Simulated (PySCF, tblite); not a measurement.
Isomers of C4H8ClFO2S. Computed with GFN2-xTB (tblite): harmonic, unscaled wavenumbers at the GFN2-xTB geometry, gas phase. This tight-binding method is rough: wavenumbers can miss measured ones by several per cent, in bad cases by 10 to 20. One conformer each.

Electronic energies: PBE0/pcSseg-1 single points on the GFN2-xTB geometries (PySCF, gas phase).

| SMILES | electronic energy, lowest = 0 (kJ/mol) |
| --- | --- |
| CC(C)(CF)S(=O)(=O)Cl | 0.0 |
| C[C@@H](F)[C@H](C)S(=O)(=O)Cl | 1.3 |
| CCC[C@H](F)S(=O)(=O)Cl | 23.3 |
| CC[C@](C)(F)S(=O)(=O)Cl | 1.2 |
| CC(C)[C@@H](F)S(=O)(=O)Cl | 21.5 |

Question: How do GFN2-xTB zero-point energies change the relative energies?

Answer: 
```
                       SMILES  ZPE (kJ/mol)  of it from modes above 1550 cm⁻¹  electronic (kJ/mol)  with ZPE, lowest = 0 (kJ/mol)  lowest mode (cm⁻¹)  rings
         CC(C)(CF)S(=O)(=O)Cl         321.4                             144.6                  0.0                            0.0                  56      0
      CC[C@](C)(F)S(=O)(=O)Cl         321.2                             145.0                  1.2                            1.0                  35      0
C[C@@H](F)[C@H](C)S(=O)(=O)Cl         321.8                             144.9                  1.3                            1.7                 15i      0
    CC(C)[C@@H](F)S(=O)(=O)Cl         322.5                             144.9                 21.5                           22.6                  47      0
       CCC[C@H](F)S(=O)(=O)Cl         323.0                             143.9                 23.3                           24.9                  43      0
```

The zero-point energies span 1.8 kJ/mol, from `CC[C@](C)(F)S(=O)(=O)Cl` to `CCC[C@H](F)S(=O)(=O)Cl`. Slightly imaginary modes are left out of the zero-point energy: `C[C@@H](F)[C@H](C)S(=O)(=O)Cl` 14.5i cm⁻¹. The order is unchanged.

Question: And how do the electronic energies of GFN2-xTB itself compare?

Answer: `CC(C)(CF)S(=O)(=O)Cl` 0.0; `CC[C@](C)(F)S(=O)(=O)Cl` 13.8; `C[C@@H](F)[C@H](C)S(=O)(=O)Cl` 13.6; `CC(C)[C@@H](F)S(=O)(=O)Cl` 41.1; `CCC[C@H](F)S(=O)(=O)Cl` 52.1 kJ/mol, lowest = 0. Against the energies above, taken from the same isomer `CC(C)(CF)S(=O)(=O)Cl`, the largest difference is 28.8 kJ/mol.

Question: What do entropy and thermal enthalpy add at 298.15 K and 1 bar (rigid rotor, harmonic oscillator, one conformer each)?

Answer: 
```csv
SMILES,point group,symmetry number,S (J/(mol K)),H − H(0) (kJ/mol),ZPE + H − H(0) − TS (kJ/mol)
CC(C)(CF)S(=O)(=O)Cl,Cs,1,432.4,31.67,224.2
CC[C@](C)(F)S(=O)(=O)Cl,C1,1,434.4,31.73,223.4
CC(C)[C@@H](F)S(=O)(=O)Cl,C1,1,434.6,31.37,224.3
CCC[C@H](F)S(=O)(=O)Cl,C1,1,442.5,31.45,222.5
```

Not tabulated: `C[C@@H](F)[C@H](C)S(=O)(=O)Cl` (lowest mode only 14i cm⁻¹).

Wall-clock times with 17 atoms in the input, where recorded: PBE0/pcSseg-1 NMR shielding in PySCF (5 runs), 38 s to 2.4 min each. They ran on one thread of Arm Neoverse N1 or Arm Neoverse V1 (where recorded). Each time covers all that its run computed. Some hosts were shared with other jobs.
